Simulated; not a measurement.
`S[CH2][ZnH]` + `CO[SiH3]` → `[SiH3]O[CH2][ZnH]` + CH₃SH  (formal exchange of groups at a Zn–C bond)

Gas-phase electronic energies from the program, PBE0-D4/def2-TZVP geometries. CCSD(T)/CBS adds triple-zeta CCSD(T) − MP2 to the extrapolated MP2 energy (def2 sets, frozen cores). This one scheme is used for every species. DFT in def2-TZVPP. HSE06 is defined as in plane-wave codes. Scalar relativity is left out up to krypton. One conformer a species, not always the lowest.

`S[CH2][ZnH]`:

```xyz
7

S     0.688   -1.188   -1.077
C    -0.379    0.212   -0.608
Zn    0.137    0.795    1.179
H     0.503   -1.963    0.004
H    -1.429   -0.041   -0.759
H    -0.128    0.996   -1.328
H     0.608    1.189    2.590
```

`CO[SiH3]`:

Cartesian coordinates in Å:
```
C 0.050 -1.216 0.610
O -0.194 0.163 0.756
Si -0.075 1.215 -0.498
H -0.638 -1.672 -0.112
H -0.098 -1.695 1.579
H 1.078 -1.410 0.281
H -0.407 2.553 0.042
H -1.019 0.849 -1.592
H 1.304 1.213 -1.065
```

`[SiH3]O[CH2][ZnH]`:

Cartesian coordinates in Å:
```
Si 0.257 -0.646 1.640
O 0.184 -0.593 -0.001
C -0.210 0.623 -0.655
Zn -0.185 0.280 -2.591
H 0.690 -2.015 2.008
H -1.075 -0.347 2.238
H 1.228 0.359 2.159
H 0.474 1.438 -0.382
H -1.209 0.928 -0.314
H -0.154 -0.026 -4.102
```

CH₃SH:

Z-matrix (Å, degrees):
```
C
S 1 1.806
H 1 1.089 2 111.5
H 1 1.089 2 111.5 3 -123.8
H 1 1.090 2 106.2 3 118.1
H 2 1.342 1 97.1 3 61.9
```

| level | ΔE (kcal/mol) | difference from CCSD(T)/CBS |
| --- | --- | --- |
| LDA (SPW92) | 3.9 | -0.1 |
| revPBE-D4 | 3.2 | -0.8 |
| BLYP-D4 | 2.9 | -1.1 |
| B97M-V | 3.6 | -0.4 |
| HSE06-D4 | 3.8 | -0.2 |
| CAM-B3LYP-D4 | 3.1 | -0.9 |
| ωB97X-V | 3.3 | -0.7 |
| revPBE | 3.3 | -0.7 |
| PBE0 | 3.8 | -0.2 |
| r2SCAN0 | 4.2 | 0.2 |
| RPA@PBE/def2-TZVPP | 3.1 | -0.9 |
| MP2/def2-TZVPP | 4.1 | 0.1 |
| SCS-MP2/def2-TZVPP | 3.8 | -0.2 |
| MP2/def2-QZVPP | 4.3 | 0.3 |
| SCS-MP2/def2-QZVPP | 4.0 | 0.0 |
| CCSD/CBS(def2) | 3.9 | -0.1 |
| CCSD(T)/CBS | 4.0 | 0 |

Largest T1 diagnostic among the species: 0.014.

Leaving LDA and LC-ωPBE aside and taking each functional with its dispersion term where it has one, the values, not all of them listed here, spread over 1.3 kcal/mol, from BLYP-D4 to r2SCAN0-D4. At CCSD(T), def2-SVP lies −0.9 kcal/mol from the extrapolated value and def2-TZVPP −0.4 kcal/mol. From BLYP to BHLYP (50 % exact exchange), in def2-TZVPP and without D4, ΔE moves by +0.7 kcal/mol.

Wall times of runs on species here (6 to 10 atoms): CCSD(T)/def2-SVP single point (2 runs), 0.2 to 1.6 s each on 2 to 4 threads; PBE-D4/def2-TZVPP single point (4 runs), 0.4 to 3.1 s each on 2 to 4 threads; LC-wPBE/def2-TZVPP single point (3 runs), 0.4 to 3.4 s each on 2 to 4 threads; wB97X-V/def2-TZVPP single point (4 runs), 0.9 to 11 s each on 2 to 4 threads; MP2/def2-QZVPP single point, 16 s on 2 threads; PBE0-D4/def2-TZVP vibrational analysis (4 runs), 7.5 s to 2.2 min each on 2 to 4 threads. They ran on various Arm Neoverse and Intel Xeon processors (where recorded). Some hosts were shared with other jobs. The program was a development build.
